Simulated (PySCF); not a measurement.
**Question.** Give a GFN2-xTB geometry of InChI=1S/C6H6O2/c1-3-4-6(2)8-5-7/h5H,2H2,1H3.

**Answer.** 
```
atom  x, y, z in Å
C1    -1.5055   -1.3524    0.6388
C2    -0.8335   -0.2108    0.5214
C3     0.5753   -0.1525    0.3654
C4     1.7663   -0.0635    0.2218
C5     3.1964    0.0058    0.0511
O6    -1.3933    1.0718    0.5679
C7    -2.6508    1.3231    0.2516
O8    -3.4971    0.5670   -0.1202
H9    -0.9717   -2.2849    0.6061
H10   -2.5724   -1.3862    0.7534
H11    3.6916   -0.0863    1.0175
H12    3.4699    0.9602   -0.3975
H13    3.5332   -0.8023   -0.5976
H14   -2.8090    2.4105    0.3781
```

Orientation and origin are arbitrary. Atoms count from 1 in this order. Of the pairs four or more bonds apart, O8···H10 is among the closest relative to their van der Waals radii: 2.33 Å, 86 % of the sum of Bondi's values. The 3 C–O bonds span 1.194 Å (C7=O8, drawn double) to 1.400 Å (C2–O6, drawn single), a spread of 0.206 Å. O6 (ester single-bonded oxygen) is bent (angle 123.2°). The C–C distances run from 1.203 Å (C3≡C4, drawn triple) to 1.442 Å (C4–C5, drawn single), a spread of 0.239 Å.

Bonds between heavy atoms (Å): C1=C2 1.330, C2–C3 1.419, C3≡C4 1.203, C4–C5 1.442, C2–O6 1.400, O6–C7 1.321, C7=O8 1.194.

The geometry is computed with GFN2-xTB (gas phase).

Point group: C1 (no symmetry element, even within 0.4 Å). No frequency check. One conformer, not necessarily the lowest (C1–C2–O6–C7 -26°, C2–O6–C7–O8 -1°).

Timing: the TDDFT B3LYP/def2-SVPD run behind this (14 atoms in its input) took 24 s of wall time on one thread (processor not recorded).
